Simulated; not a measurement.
Reactions of FH5OSSi2, SMILES `O[SiH2][SiH](F)S`.

Program: an electronic-structure code. Geometries: PBE0-D4/def2-TZVP. ΔE: electronic, gas phase. CCSD(T)/CBS is the MP2 limit (def2-TZVPP, def2-QZVPP) plus CCSD(T) − MP2 in def2-TZVPP, frozen cores. This one scheme is used for every species. Double bonds are as drawn, so ΔE can hold a change between cis and trans. Functionals use def2-TZVPP. Each species was taken in one conformer, which may not be the lowest. Close contacts that the SMILES don't draw, and that count in the energies: S···Al 2.49 Å in `O[SiH]([AlH2])S`.

| reaction | CCSD/CBS(def2) (kJ/mol) | PBE-D4 (kJ/mol) | PBE0-D4 (kJ/mol) | MP2/CBS(def2) (kJ/mol) | CCSD(T)/CBS(def2) (kJ/mol) |
| --- | --- | --- | --- | --- | --- |
| `O[SiH2][SiH](F)S` + `C=C(F)BC` → `F[SiH]([SiH3])S` + `CB/C(F)=C\O` | 153 | 122 | 130 | 158 | 150 |
| `O[SiH2][SiH](F)S` + `C/N=C(\C)N` → `N[SiH](F)[SiH2]O` + `C/N=C(\C)S` | 12 | 21 | 22 | 9 | 11 |
| `O[SiH2][SiH](F)S` + HCl → `O[SiH2][SiH](F)Cl` + H₂S | -40 | -32 | -35 | -38 | -38 |
| `O[SiH2][SiH](F)S` + `C[Si](O)(S)Cl` → `C[SiH](F)[SiH2]O` + `O[Si](S)(S)Cl` | 15 | 15 | 15 | 15 | 15 |
| `O[SiH2][SiH](F)S` + CH₃OH → `CO[SiH](F)S` + `O[SiH3]` | -127 | -96 | -105 | -131 | -124 |
| `O[SiH2][SiH](F)S` + `F[SiH3]` → `F[SiH2][SiH](F)S` + `O[SiH3]` | 2 | 2 | 2 | 3 | 2 |
| `O[SiH2][SiH](F)S` → `O[SiH3]` + `F[Si]S` | 134 | 138 | 150 | 144 | 135 |
| `O[SiH2][SiH](F)S` + H₂ → `O[SiH2][SiH2]S` + H–F | 108 | 105 | 102 | 113 | 108 |
| `O[SiH2][SiH](F)S` + `O[SiH](O)[AlH2]` → `O[SiH2][SiH](O)F` + `O[SiH]([AlH2])S` | -23 | -34 | -32 | -28 | -26 |
| `O[SiH2][SiH](F)S` + H₂O → `O[SiH](F)S` + `O[SiH3]` | -127 | -100 | -109 | -129 | -123 |

Largest T1 diagnostic: 0.015, for `F[Si]S`.

Wall times of runs on species here (2 to 12 atoms): CCSD(T)/def2-QZVPP single point (8 runs), 0.15 to 87 s each on 2 threads, plus one NVIDIA H100 GPU for one of the runs; PBE0-D4/def2-TZVP vibrational analysis (21 runs), 0.15 s to 11 min each on 2 to 4 threads. They ran on various AMD EPYC, Arm Neoverse and Intel Xeon processors (where recorded). Some hosts and some GPUs were shared, and the program was a development build.
